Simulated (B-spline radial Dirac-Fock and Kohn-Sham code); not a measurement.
Form factor and incoherent scattering function of Th⁶⁶⁺

System: the Th⁶⁶⁺ ion, configuration [Ar] 3d6.

Level of theory: Dirac-Fock densities; a radial finite-basis atomic code. f₀ is the Fourier transform of the spherical electron density, S the Waller-Hartree incoherent function, and s = sin θ/λ. The electron scattering factor follows from the Mott-Bethe formula f_e = 0.023934 Å⁻¹·(Z − f₀)/s².

| s (Å⁻¹) | f₀ | S | f_e (Å) |
| --- | --- | --- | --- |
| 0 | 24.000 | 0.000 | – |
| 0.05 | 23.993 | 0.006 | 631.921 |
| 0.1 | 23.974 | 0.024 | 158.027 |
| 0.15 | 23.941 | 0.054 | 70.269 |
| 0.2 | 23.895 | 0.096 | 39.554 |
| 0.25 | 23.836 | 0.149 | 25.337 |
| 0.3 | 23.765 | 0.214 | 17.614 |
| 0.35 | 23.680 | 0.290 | 12.957 |
| 0.4 | 23.584 | 0.378 | 9.935 |
| 0.45 | 23.475 | 0.476 | 7.863 |
| 0.5 | 23.354 | 0.585 | 6.380 |
| 0.6 | 23.078 | 0.833 | 4.449 |
| 0.7 | 22.757 | 1.119 | 3.284 |
| 0.8 | 22.395 | 1.440 | 2.528 |
| 0.9 | 21.995 | 1.793 | 2.009 |
| 1 | 21.559 | 2.173 | 1.638 |
| 1.1 | 21.092 | 2.577 | 1.363 |
| 1.2 | 20.597 | 3.001 | 1.154 |
| 1.4 | 19.540 | 3.895 | 0.860 |
| 1.6 | 18.419 | 4.827 | 0.669 |
| 1.8 | 17.264 | 5.770 | 0.537 |
| 2 | 16.103 | 6.705 | 0.442 |
| 2.5 | 13.331 | 8.908 | 0.294 |
| 3 | 10.951 | 10.826 | 0.210 |
| 3.5 | 9.080 | 12.440 | 0.158 |
| 4 | 7.702 | 13.785 | 0.123 |
| 5 | 6.039 | 15.873 | 0.080 |
| 6 | 5.135 | 17.425 | 0.056 |

f₀ starts at the number of electrons, 24, and has fallen to half at s ≈ 2.78 Å⁻¹. The sum of ⟨r²⟩ over the electrons is 0.3572 bohr². For an ion f_e diverges as s goes to zero, because of the net charge.

Values without a named source are computed, but for edge energies of neutral atoms, which are taken from tables.
